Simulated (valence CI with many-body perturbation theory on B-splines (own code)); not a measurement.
## Lr70+: electric-dipole lines

Calculated by configuration interaction combined with many-body perturbation theory (CI+MBPT): five valence electrons over a frozen Dirac-Fock core [Ar] 3d10, a basis of 11 s, 11 p, 10 d, 8 f, 5 g, 2 h functions for each j, with the one-electron correlation potential Σ1 (screened to all orders), the two-electron term Σ2, the three-electron term Σ3, Breit, model QED; selected single and double excitations, second order for the rest, scaled by the run's own slope (own B-spline code, finite nucleus).

No measured spectrum was set against this ion. As an estimate, large intervals hold to a few tenths of a per cent, small ones and those within an open d or f shell to about a per cent. Among the levels kept, up to 2200 cm⁻¹ of a level comes from second order outside the variational space, and about a tenth of that is noise between levels of different J, which matters for small intervals.

Lines 151 to 200 of 576 in falling wavelength, among levels below 13630 × 10³ cm⁻¹, chosen from the strongest by gf and those to the six lowest levels. Wavelengths and rates use the calculated energies. Electric multipoles are in the length gauge, E1 and E2 with the static RPA response of the core. Weak lines are less certain than strong ones. Lines between different terms over intervals too small for the method are left out, as are lines whose strength nearly cancels. Where a level lies close to another of its J and parity, the split of strength between their lines is uncertain. The highest levels of a list are the least certain.

Levels are named by their leading jj configuration (3d3/2^4 stands for four electrons in 3d with j = 3/2), which in mixed levels can hold well under half, so a name can repeat and another be missing. Letters in brackets count levels of one name in rising energy.

| λ vac (nm) | Upper | Lower | A (s⁻¹) | S (a.u.) |
| --- | --- | --- | --- | --- |
| 3.778 | (4s^2 4p1/2 4d3/2 4f7/2) J=5/2 [a] | (4s^2 4p1/2 4d3/2 4d5/2) J=5/2 | 2.09e+11 | 3.33e-02 |
| 3.771 | (4s 4p1/2^2 4p3/2 4f7/2) J=3/2 | (4s 4p1/2^2 4p3/2 4d5/2) J=3/2 [a] | 2.44e+11 | 2.59e-02 |
| 3.764 | (4s^2 4p1/2 4d5/2 4f7/2) J=9/2 [b] | (4s^2 4p1/2 4d5/2^2) J=7/2 | 1.60e+12 | 4.21e-01 |
| 3.757 | (4s 4p1/2^2 4p3/2 4f7/2) J=5/2 [a] | (4s 4p1/2^2 4p3/2 4d5/2) J=5/2 [a] | 1.86e+11 | 2.92e-02 |
| 3.742 | (4s^2 4p1/2 4d3/2 4f7/2) J=9/2 [b] | (4s^2 4p1/2 4p3/2 4f5/2) J=7/2 [b] | 2.93e+11 | 7.58e-02 |
| 3.729 | (4s^2 4p1/2 4d3/2 4f7/2) J=9/2 [b] | (4s^2 4p1/2 4p3/2 4f5/2) J=7/2 [a] | 9.58e+10 | 2.45e-02 |
| 3.726 | (4s^2 4p1/2 4p3/2 4f7/2) J=11/2 | (4s^2 4p1/2 4p3/2 4d5/2) J=9/2 | 6.29e+11 | 1.93e-01 |
| 3.709 | (4s^2 4p1/2 4p3/2 4f7/2) J=9/2 [b] | (4s^2 4p1/2 4p3/2 4d5/2) J=9/2 | 1.89e+11 | 4.76e-02 |
| 3.703 | (4s 4p1/2^2 4p3/2 4f7/2) J=11/2 | (4s 4p1/2^2 4p3/2 4d5/2) J=9/2 | 5.79e+11 | 1.74e-01 |
| 3.694 | (4s^2 4p1/2 4p3/2 4f7/2) J=9/2 [a] | (4s^2 4p1/2 4p3/2 4d5/2) J=7/2 [a] | 7.24e+11 | 1.80e-01 |
| 3.673 | (4s^2 4p1/2 4p3/2 4f7/2) J=5/2 [b] | (4s^2 4p1/2 4p3/2 4d5/2) J=5/2 [a] | 2.61e+11 | 3.82e-02 |
| 3.663 | (4s 4p1/2^2 4p3/2 4f7/2) J=9/2 [b] | (4s 4p1/2^2 4p3/2 4d5/2) J=7/2 [a] | 1.63e+11 | 3.95e-02 |
| 3.663 | (4s^2 4p1/2 4p3/2 4f7/2) J=7/2 [a] | (4s^2 4p1/2 4p3/2 4d5/2) J=7/2 [a] | 8.95e+10 | 1.74e-02 |
| 3.647 | (4s 4p1/2^2 4p3/2 4f7/2) J=9/2 [a] | (4s 4p1/2^2 4p3/2 4d5/2) J=9/2 | 1.78e+11 | 4.26e-02 |
| 3.621 | (4s^2 4p1/2 4p3/2 4f7/2) J=3/2 | (4s^2 4p1/2 4p3/2 4d5/2) J=3/2 [a] | 2.41e+11 | 2.26e-02 |
| 3.620 | (4s^2 4p1/2 4p3/2 4f7/2) J=7/2 [b] | (4s^2 4p1/2 4p3/2 4d5/2) J=7/2 [a] | 8.71e+10 | 1.63e-02 |
| 3.533 | (4s^2 4p1/2 4d5/2 4f5/2) J=11/2 | (4s^2 4p1/2 4p3/2 4f7/2) J=9/2 [b] | 5.84e+10 | 1.53e-02 |
| 3.527 | (4s 4p1/2^2 4p3/2 4f7/2) J=5/2 [b] | (4s 4p1/2^2 4p3/2 4d5/2) J=5/2 [a] | 1.04e+11 | 1.35e-02 |
| 3.438 | (4s^2 4p1/2 4d5/2 4f5/2) J=9/2 [b] | (4s^2 4p1/2 4p3/2 4f7/2) J=7/2 [b] | 9.36e+10 | 1.88e-02 |
| 3.402 | (4s^2 4p1/2 4p3/2 4d5/2) J=7/2 [a] | (4s^2 4p1/2 4p3/2^2) J=5/2 | 3.14e+09 | 4.89e-04 |
| 3.400 | (4s^2 4p1/2 4d5/2 4f5/2) J=9/2 [b] | (4s^2 4p1/2 4p3/2 4f7/2) J=7/2 [a] | 3.20e+11 | 6.20e-02 |
| 3.399 | (4s^2 4p1/2 4p3/2 4d5/2) J=3/2 [a] | (4s^2 4p1/2 4p3/2^2) J=1/2 | 8.24e+09 | 6.39e-04 |
| 3.382 | (4s 4p1/2^2 4d5/2^2) J=5/2 | (4s 4p1/2^2 4p3/2 4d5/2) J=3/2 [b] | 5.39e+11 | 6.17e-02 |
| 3.377 | (4s 4p1/2^2 4d3/2 4d5/2) J=7/2 [b] | (4s 4p1/2^2 4p3/2 4d3/2) J=5/2 [b] | 2.79e+11 | 4.25e-02 |
| 3.365 | (4s 4p1/2^2 4p3/2 4d5/2) J=3/2 [a] | (4s 4p1/2^2 4p3/2^2) J=3/2 | 4.93e+11 | 3.71e-02 |
| 3.348 | (4s^2 4p1/2 4d5/2 4f5/2) J=9/2 [a] | (4s^2 4p1/2 4p3/2 4f5/2) J=9/2 | 1.03e+11 | 1.91e-02 |
| 3.343 | (4s 4p1/2^2 4d3/2 4d5/2) J=5/2 [b] | (4s 4p1/2^2 4p3/2 4d3/2) J=5/2 [b] | 2.83e+11 | 3.13e-02 |
| 3.342 | (4s^2 4p1/2 4d5/2 4f7/2) J=11/2 [a] | (4s^2 4p1/2 4p3/2 4f7/2) J=9/2 [b] | 1.22e+11 | 2.69e-02 |
| 3.341 | (4s^2 4p1/2 4d5/2 4f5/2) J=7/2 [a] | (4s^2 4p1/2 4p3/2 4f5/2) J=9/2 | 7.92e+10 | 1.17e-02 |
| 3.338 | (4s 4p1/2^2 4d5/2^2) J=9/2 | (4s 4p1/2^2 4p3/2 4d5/2) J=7/2 [b] | 6.93e+11 | 1.27e-01 |
| 3.322 | (4s 4p1/2^2 4d5/2^2) J=3/2 | (4s 4p1/2^2 4p3/2 4d5/2) J=5/2 [b] | 3.05e+11 | 2.21e-02 |
| 3.319 | (4s^2 4p1/2 4d5/2^2) J=3/2 | (4s^2 4p1/2 4p3/2 4d5/2) J=1/2 | 8.60e+11 | 6.21e-02 |
| 3.317 | (4s 4p1/2^2 4d5/2^2) J=7/2 | (4s 4p1/2^2 4p3/2 4d5/2) J=5/2 [b] | 2.13e+12 | 3.07e-01 |
| 3.315 | (4s^2 4p3/2^2 4d5/2) J=1/2 | (4s^2 4p3/2^3) J=3/2 | 6.06e+11 | 2.18e-02 |
| 3.307 | (4s^2 4p1/2 4d5/2 4f7/2) J=7/2 [a] | (4s^2 4p1/2 4p3/2 4f7/2) J=7/2 [b] | 2.38e+11 | 3.40e-02 |
| 3.306 | (4s 4p1/2^2 4d3/2 4d5/2) J=7/2 [a] | (4s 4p1/2^2 4p3/2 4d3/2) J=7/2 | 1.83e+11 | 2.62e-02 |
| 3.306 | (4s^2 4p1/2 4d3/2 4d5/2) J=7/2 | (4s^2 4p1/2 4p3/2 4d3/2) J=7/2 | 3.20e+11 | 4.57e-02 |
| 3.304 | (4s^2 4p1/2 4d5/2 4f7/2) J=3/2 | (4s^2 4p1/2 4p3/2 4f7/2) J=3/2 | 9.27e+11 | 6.60e-02 |
| 3.301 | (4s^2 4p1/2 4d3/2 4f5/2) J=3/2 [a] | (4s^2 4p1/2 4d3/2^2) J=3/2 | 2.69e+11 | 1.91e-02 |
| 3.297 | (4s^2 4p1/2 4p3/2 4d5/2) J=3/2 [a] | (4s^2 4p1/2 4p3/2^2) J=5/2 | 1.00e+11 | 7.11e-03 |
| 3.297 | (4s^2 4p1/2 4d5/2^2) J=7/2 | (4s^2 4p1/2 4p3/2 4d5/2) J=7/2 [b] | 1.32e+11 | 1.87e-02 |
| 3.295 | (4s^2 4p1/2 4d5/2 4f7/2) J=9/2 [a] | (4s^2 4p1/2 4p3/2 4f7/2) J=9/2 [b] | 7.58e+11 | 1.34e-01 |
| 3.291 | (4s^2 4p1/2 4d5/2 4f7/2) J=13/2 | (4s^2 4p1/2 4p3/2 4f7/2) J=11/2 | 1.20e+12 | 2.96e-01 |
| 3.290 | (4s^2 4p1/2 4d5/2^2) J=5/2 | (4s^2 4p1/2 4p3/2 4d5/2) J=3/2 [b] | 9.14e+11 | 9.65e-02 |
| 3.288 | (4s 4p1/2^2 4d5/2^2) J=3/2 | (4s 4p1/2^2 4p3/2 4d5/2) J=3/2 [b] | 5.35e+11 | 3.75e-02 |
| 3.284 | (4s^2 4p1/2 4d5/2 4f7/2) J=9/2 [a] | (4s^2 4p1/2 4p3/2 4f7/2) J=7/2 [b] | 3.14e+11 | 5.49e-02 |
| 3.282 | (4s^2 4p1/2 4d5/2 4f7/2) J=9/2 [a] | (4s^2 4p1/2 4p3/2 4f7/2) J=11/2 | 7.19e+10 | 1.25e-02 |
| 3.281 | (4s^2 4p1/2 4d5/2 4f7/2) J=5/2 [a] | (4s^2 4p1/2 4p3/2 4f7/2) J=5/2 [b] | 9.18e+11 | 9.60e-02 |
| 3.279 | (4s^2 4p1/2 4d5/2^2) J=9/2 | (4s^2 4p1/2 4p3/2 4d5/2) J=7/2 [b] | 2.34e+12 | 4.07e-01 |
| 3.277 | (4s 4p1/2^2 4d3/2 4d5/2) J=5/2 [b] | (4s 4p1/2^2 4p3/2 4d3/2) J=3/2 [b] | 3.97e+11 | 4.13e-02 |

The run behind this took 5.4 min (wall time) on one thread of Arm Neoverse V1. The host was shared with other jobs, which can slow a run.
